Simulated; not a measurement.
`C[NH][Hf]([Cl])([Cl])[NH]C`, relaxed with RKS PBE0-D4/def2-TZVP from a GFN2-xTB geometry. The force threshold is 0.005 eV/Å; the program also tests the step.

The species carries charge 0 and has multiplicity 1. Hf: def2 effective core potential.

Start:

```xyz
15

C     1.418   -1.253   -0.884
N     0.915    0.064   -1.266
Hf   -1.034    0.255   -0.967
Cl   -1.710    2.369   -1.550
Cl   -2.164   -1.399   -2.087
N    -1.203    0.003    0.990
C    -0.489    1.022    1.755
H     1.552   -1.357    0.207
H     0.711   -2.017   -1.231
H     2.388   -1.451   -1.357
H     1.556    0.776   -0.898
H    -1.011   -0.913    1.410
H    -0.874    1.077    2.781
H     0.595    0.827    1.815
H    -0.651    1.999    1.282
```

```
        step  energy (eV)  largest force (eV/Å)  largest move (Å)
           1  -31530.8922                 1.503             0.000
           2  -31531.1469                 0.928             0.194
           3  -31531.2486                 0.841             0.195
4 (rejected)  -31531.1474                 2.440             0.200
           5  -31531.3094                 0.250             0.097
           6  -31531.3373                 0.096             0.097
           7  -31531.3640                 0.272             0.148
           8  -31531.3834                 0.356             0.195
           9  -31531.4087                 0.170             0.199
          10  -31531.4245                 0.313             0.195
          11  -31531.4406                 0.280             0.154
          12  -31531.4603                 0.111             0.172
          13  -31531.4659                 0.040             0.065
          14  -31531.4701                 0.109             0.139
          15  -31531.4731                 0.068             0.072
          16  -31531.4748                 0.028             0.051
          17  -31531.4751                 0.011             0.031
          18  -31531.4751                 0.013             0.017
          19  -31531.4751                 0.004             0.006
```

End:

```xyz
15

C     1.730   -0.921   -0.749
N     0.818    0.004   -1.395
Hf   -1.146    0.287   -1.074
Cl   -1.645    2.465   -1.858
Cl   -2.491   -1.417   -2.019
N    -1.321    0.110    0.920
C    -0.439    0.601    1.962
H     2.590   -0.406   -0.306
H     1.215   -1.448    0.058
H     2.109   -1.679   -1.443
H     1.283    0.532   -2.124
H    -2.137   -0.346    1.311
H    -0.917    1.370    2.579
H    -0.100   -0.204    2.624
H     0.451    1.052    1.515
```

Hardware: 2 threads of an AMD EPYC 7R13 on a shared host and a share of an NVIDIA H100 80 GB. Wall time 50 s, peak host memory 1 GiB.
